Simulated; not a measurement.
The input (input.yaml):

```yaml
crystal:
  periodic: [false, false, false]
  atoms:
    - { symbol: B, position_ang: [-0.4531, -1.2989, 0.087] }
    - { symbol: Cl, position_ang: [1.6648, -1.1749, 0.542] }
    - { symbol: F, position_ang: [-0.621, -2.3541, -0.6897] }
    - { symbol: F, position_ang: [-1.1001, -1.2482, 1.2417] }
    - { symbol: H, position_ang: [0.1052, 1.1301, -0.2278] }
    - { symbol: "N", position_ang: [-0.7083, 0.24, -0.8104] }
    - { symbol: H, position_ang: [1.596, 0.5764, 0.563] }
    - { symbol: O, position_ang: [1.0132, 1.7001, 0.4665] }
    - { symbol: H, position_ang: [-0.4533, 0.1036, -1.7777] }
    - { symbol: H, position_ang: [-1.6832, 0.4946, -0.7364] }
    - { symbol: H, position_ang: [0.6399, 1.8313, 1.3419] }
magnetization:
  spin_polarized: true
basis:
  gaussian: { orbitals: STO-3G }
hamiltonian:
  xc: cam_b3lyp
md:
  timestep: 0.5
  n_steps: 150
  ensemble: nve
  temperature: 600.0
  initial_velocities: maxwell_boltzmann
  seed: 298079
```

Run as:

```bash
$ dft run input.yaml --threads 1 --pin off --max-ram 2048MiB --backend cpu --events-out ev --progress --plain --runs-dir out
```

Hardware: 1 thread of Intel(R) Xeon(R) 6975P-C (Granite Rapids) (shared host).

Task: Roughly how long does this run take, and how much memory?

Result: 6.5 min, with a peak of 0.18 GiB, for 151 ionic steps.
